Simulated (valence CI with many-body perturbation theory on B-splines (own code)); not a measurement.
## E1 line list for Pa⁷⁵⁺

Method: valence CI with perturbative core correlation (CI+MBPT): six valence electrons over a frozen Dirac-Fock core [Ne], a basis of 9 s, 9 p, 8 d, 6 f, 3 g, 1 h functions for each j, with the one-electron correlation potential Σ1 (screened to all orders), the two-electron term Σ2, the three-electron term Σ3, Breit, model QED; selected single and double excitations, second order for the rest, scaled by the run's own slope (own B-spline code, finite nucleus).

No measured spectrum was set against this ion. As an estimate, large intervals hold to a few tenths of a per cent, small ones and those within an open d or f shell to about a per cent. Among the levels kept, up to 1200 cm⁻¹ of a level comes from second order outside the variational space, and about a tenth of that is noise between levels of different J, which matters for small intervals.

Lines 51 to 100 of 154 in falling wavelength, among levels below 113.50 Ry, chosen from the strongest by gf and those to the six lowest levels. Wavelengths and rates use the calculated energies. Electric multipoles are in the length gauge with retardation, E1 and E2 with the static RPA response of the core. Weak lines are less certain than strong ones. Lines between different terms over intervals too small for the method are left out, as are lines whose strength nearly cancels. The highest levels of a list are the least certain.

Levels are named by their leading jj configuration (3d3/2^4 stands for four electrons in 3d with j = 3/2), which in mixed levels can hold well under half, so a name can repeat and another be missing. Letters in brackets count levels of one name in rising energy.

```
λ vac (Å)                               Upper                           Lower   A (s⁻¹)  log gf  Branch %
    38.62          (3s^2 3p1/2^2 3d3/2^2) J=2  (3s^2 3p1/2^2 3p3/2 3d3/2) J=2  1.92e+10   -1.67      38.3
    37.77      (3s^2 3p1/2^2 3d3/2 3d5/2) J=3  (3s^2 3p1/2^2 3p3/2 3d5/2) J=4  9.18e+09   -1.86       1.1
    37.43      (3s^2 3p1/2^2 3d3/2 3d5/2) J=2  (3s^2 3p1/2^2 3p3/2 3d5/2) J=2  7.74e+08   -3.09       0.1
    37.36  (3s^2 3p1/2 3p3/2^2 3d3/2) J=2 [b]        (3s^2 3p1/2 3p3/2^3) J=1  6.41e+08   -3.17       0.1
    36.63  (3s^2 3p1/2 3p3/2^2 3d3/2) J=3 [b]        (3s^2 3p1/2 3p3/2^3) J=2  2.62e+09   -2.43       0.0
    36.60      (3s^2 3p1/2^2 3d3/2 3d5/2) J=1  (3s^2 3p1/2^2 3p3/2 3d5/2) J=2  2.15e+10   -1.89       2.2
    36.19          (3s^2 3p1/2^2 3d3/2^2) J=0  (3s^2 3p1/2^2 3p3/2 3d3/2) J=1  6.98e+10   -1.86     100.0
    35.64      (3s^2 3p1/2^2 3d3/2 3d5/2) J=4  (3s^2 3p1/2^2 3p3/2 3d5/2) J=4  3.09e+10   -1.28       3.2
    35.34  (3s^2 3p1/2 3p3/2^2 3d3/2) J=2 [c]        (3s^2 3p1/2 3p3/2^3) J=2  3.71e+09   -2.46       0.0
    33.37  (3s^2 3p1/2 3p3/2^2 3d3/2) J=1 [c]        (3s^2 3p1/2 3p3/2^3) J=1  1.29e+10   -2.19       0.1
    32.90  (3s^2 3p1/2 3p3/2^2 3d3/2) J=1 [d]        (3s^2 3p1/2 3p3/2^3) J=2  5.02e+09   -2.61       0.0
    30.73  (3s^2 3p1/2 3p3/2^2 3d5/2) J=4 [b]      (3s^2 3p1/2^2 3d5/2^2) J=4  1.56e+08   -3.70       3.4
    25.24  (3s^2 3p1/2 3p3/2^2 3d5/2) J=3 [a]        (3s^2 3p1/2 3p3/2^3) J=2  2.60e+09   -2.76      15.1
    24.15  (3s^2 3p1/2 3p3/2^2 3d5/2) J=1 [a]        (3s^2 3p1/2 3p3/2^3) J=2  2.16e+11   -1.25      54.9
    23.68          (3s^2 3p1/2^2 3d5/2^2) J=2  (3s^2 3p1/2^2 3p3/2 3d5/2) J=1  4.36e+11   -0.74      23.7
    23.61  (3s^2 3p1/2 3p3/2^2 3d5/2) J=1 [a]        (3s^2 3p1/2 3p3/2^3) J=1  1.37e+11   -1.46      34.8
    23.56          (3s^2 3p1/2^2 3d5/2^2) J=4  (3s^2 3p1/2^2 3p3/2 3d5/2) J=3  1.18e+12   -0.06      72.3
    23.49      (3s^2 3p1/2 3p3/2^2 3d5/2) J=0        (3s^2 3p1/2 3p3/2^3) J=1  3.43e+11   -1.55      98.8
    23.39      (3s^2 3p1/2^2 3d3/2 3d5/2) J=3  (3s^2 3p1/2^2 3p3/2 3d3/2) J=3  1.35e+11   -1.11      16.2
    23.28      (3s^2 3p1/2^2 3p3/2 3d5/2) J=2      (3s^2 3p1/2^2 3p3/2^2) J=2  5.25e+11   -0.67     100.0
    23.15  (3s^2 3p1/2 3p3/2^2 3d5/2) J=2 [a]        (3s^2 3p1/2 3p3/2^3) J=2  1.38e+10   -2.26      20.7
    23.00          (3s^2 3p1/2^2 3d5/2^2) J=2  (3s^2 3p1/2^2 3p3/2 3d5/2) J=3  2.32e+11   -1.04      12.6
    22.88      (3s^2 3p1/2^2 3d3/2 3d5/2) J=3  (3s^2 3p1/2^2 3p3/2 3d3/2) J=2  6.70e+11   -0.43      80.3
    22.79  (3s^2 3p1/2 3p3/2^2 3d5/2) J=3 [b]        (3s^2 3p1/2 3p3/2^3) J=2  2.32e+09   -2.90      31.6
    22.78      (3s^2 3p1/2^2 3d3/2 3d5/2) J=2  (3s^2 3p1/2^2 3p3/2 3d3/2) J=1  5.25e+11   -0.69      57.5
    22.77      (3s^2 3p1/2^2 3d3/2 3d5/2) J=2  (3s^2 3p1/2^2 3p3/2 3d3/2) J=3  3.42e+10   -1.88       3.7
    22.76      (3s^2 3p1/2^2 3p3/2 3d5/2) J=1      (3s^2 3p1/2^2 3p3/2^2) J=0  8.57e+11   -0.70      87.8
    22.66  (3s^2 3p1/2 3p3/2^2 3d5/2) J=2 [a]        (3s^2 3p1/2 3p3/2^3) J=1  4.64e+10   -1.75      69.9
    22.62  (3s^2 3p1/2 3p3/2^2 3d5/2) J=2 [b]        (3s^2 3p1/2 3p3/2^3) J=2  3.01e+11   -0.94      19.8
    22.55      (3s^2 3p1/2^2 3d3/2 3d5/2) J=4  (3s^2 3p1/2^2 3p3/2 3d3/2) J=3  9.16e+11   -0.20      96.0
    22.50  (3s^2 3p1/2 3p3/2^2 3d5/2) J=1 [b]        (3s^2 3p1/2 3p3/2^3) J=2  4.47e+11   -0.99      22.2
    22.48      (3s^2 3p1/2^2 3d3/2 3d5/2) J=1  (3s^2 3p1/2^2 3p3/2 3d3/2) J=0  4.56e+11   -0.98      47.2
    22.47      (3s^2 3p1/2^2 3d3/2 3d5/2) J=1  (3s^2 3p1/2^2 3p3/2 3d3/2) J=1  4.23e+11   -1.02      43.8
    22.33      (3s^2 3p1/2^2 3p3/2 3d5/2) J=3      (3s^2 3p1/2^2 3p3/2^2) J=2  1.52e+12   -0.10     100.0
    22.29      (3s^2 3p1/2^2 3d3/2 3d5/2) J=2  (3s^2 3p1/2^2 3p3/2 3d3/2) J=2  3.31e+11   -0.91      36.2
    22.24          (3s^2 3p1/2^2 3d5/2^2) J=0  (3s^2 3p1/2^2 3p3/2 3d5/2) J=1  2.03e+12   -0.82     100.0
    22.18  (3s^2 3p1/2 3p3/2^2 3d5/2) J=3 [c]        (3s^2 3p1/2 3p3/2^3) J=2  1.85e+12   -0.02      98.4
    22.15  (3s^2 3p1/2 3p3/2^2 3d5/2) J=2 [b]        (3s^2 3p1/2 3p3/2^3) J=1  1.21e+12   -0.35      79.3
    22.13          (3s^2 3p1/2^2 3d5/2^2) J=4  (3s^2 3p1/2^2 3p3/2 3d5/2) J=4  4.46e+11   -0.53      27.5
    22.11  (3s^2 3p1/2 3p3/2^2 3d5/2) J=2 [c]        (3s^2 3p1/2 3p3/2^3) J=2  1.31e+12   -0.32      56.7
    22.07          (3s^2 3p1/2^2 3d5/2^2) J=2  (3s^2 3p1/2^2 3p3/2 3d5/2) J=2  1.16e+12   -0.37      63.3
    22.04  (3s^2 3p1/2 3p3/2^2 3d5/2) J=1 [b]        (3s^2 3p1/2 3p3/2^3) J=1  1.19e+12   -0.59      58.9
    22.00      (3s^2 3p1/2^2 3d3/2 3d5/2) J=1  (3s^2 3p1/2^2 3p3/2 3d3/2) J=2  5.97e+10   -1.89       6.2
    21.72      (3s^2 3p1/2^2 3p3/2 3d5/2) J=1      (3s^2 3p1/2^2 3p3/2^2) J=2  1.19e+11   -1.60      12.2
    21.66  (3s^2 3p1/2 3p3/2^2 3d5/2) J=2 [c]        (3s^2 3p1/2 3p3/2^3) J=1  9.09e+11   -0.50      39.2
    20.13  (3s^2 3p1/2 3p3/2^2 3d5/2) J=4 [b]  (3s^2 3p1/2^2 3d3/2 3d5/2) J=4  6.11e+08   -3.48      13.3
    20.02      (3s^2 3p1/2 3p3/2^2 3d5/2) J=5  (3s^2 3p1/2^2 3d3/2 3d5/2) J=4  2.31e+09   -2.82      56.2
    19.51  (3s^2 3p1/2 3p3/2^2 3d5/2) J=4 [b]  (3s^2 3p1/2^2 3d3/2 3d5/2) J=3  1.94e+09   -3.00      42.1
    19.32  (3s^2 3p1/2 3p3/2^2 3d3/2) J=3 [a]      (3s^2 3p1/2^2 3d3/2^2) J=2  1.93e+09   -3.12       0.7
    19.17            (3s^2 3p1/2 3p3/2^3) J=1  (3s^2 3p1/2^2 3p3/2 3d3/2) J=0  5.01e+08   -4.08       4.6
```

(1) How does gf follow from A for the line at 22.47 Å?

Results:

(1) gf = 1.4992 × (2J+1)_upper × A / σ², with σ = 4450531 cm⁻¹ and 2J+1 = 3: gf = 0.0961.

Cost: the run behind this needed 6.9 min of wall time on one thread of Intel Xeon at 2.3 GHz. The host was shared with other jobs.
